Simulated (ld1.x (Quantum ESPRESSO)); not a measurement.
## u(r) = r·R(r): atom against pseudo-atom (Th (Z = 90))

Columns: radius, all-electron u(r) and pseudo u(r) of the 5f shell (level -3.99 eV) of thorium in the configuration [Xe] 4f14 5d10 6s2 5f0 6p6 6d2 7s2 7p0; LDA (PZ), scalar-relativistic, RRKJ scheme, ld1.x (Quantum ESPRESSO) 7.5.

```tsv
r (bohr)	all-electron	pseudo
0.158	0.2913	-0.0037
0.315	0.3349	-0.0505
0.473	-0.0333	-0.1972
0.630	-0.4063	-0.4324
0.788	-0.6586	-0.6711
0.945	-0.7895	-0.8213
1.102	-0.8354	-0.8637
1.260	-0.8278	-0.8379
1.418	-0.7894	-0.7898
1.575	-0.7354	-0.7354
1.732	-0.6747	-0.6747
1.890	-0.6125	-0.6125
2.047	-0.5527	-0.5527
2.205	-0.4963	-0.4963
2.362	-0.4448	-0.4448
2.520	-0.3977	-0.3977
2.678	-0.3555	-0.3555
2.835	-0.3180	-0.3180
2.992	-0.2845	-0.2845
3.150	-0.2546	-0.2546
3.308	-0.2280	-0.2280
3.465	-0.2045	-0.2045
3.622	-0.1836	-0.1836
3.780	-0.1649	-0.1649
3.938	-0.1482	-0.1482
4.095	-0.1334	-0.1334
```

Question: How many radial nodes do the two functions have?

Answer: The all-electron 5f function has n − l − 1 = 1; the pseudo-wave has 0, since the states of the same l below it are removed with the core.

Question: At about which radius was the pseudo-wave matched?

Answer: 1.50 bohr, where the columns begin to agree (steps of 0.16 bohr).

Question: Is the pseudo-wave norm-conserving?

Answer: Yes: the RRKJ scheme keeps the norm inside the radius equal to the all-electron one, which fixes the energy derivative of the logarithmic derivative at the level.

The calculation behind this took 2.4 s of wall time on one thread (processor not recorded).
